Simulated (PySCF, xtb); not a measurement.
Al(F)2(OH)(NH3) (AlF2H4NO), SMILES N.[F][Al]([F])[OH] (of its parts, which are bonded in the computed structure), neutral, multiplicity 1.

GFN2-xTB in xtb at its own geometry gives an orbital gap of 8.53 eV and a dipole moment of 6.14 D.

Coordinates come from a r2SCAN-D4/def2-SVP optimisation. One conformer was computed; it need not be the lowest.

Problem. What does PBE/def2-TZVP run with PySCF give? (Estimate from the structure and the level; the computed values follow.)

Solution. gap 5.65 eV (levels -6.75 and -1.09 eV), dipole 4.88 D.
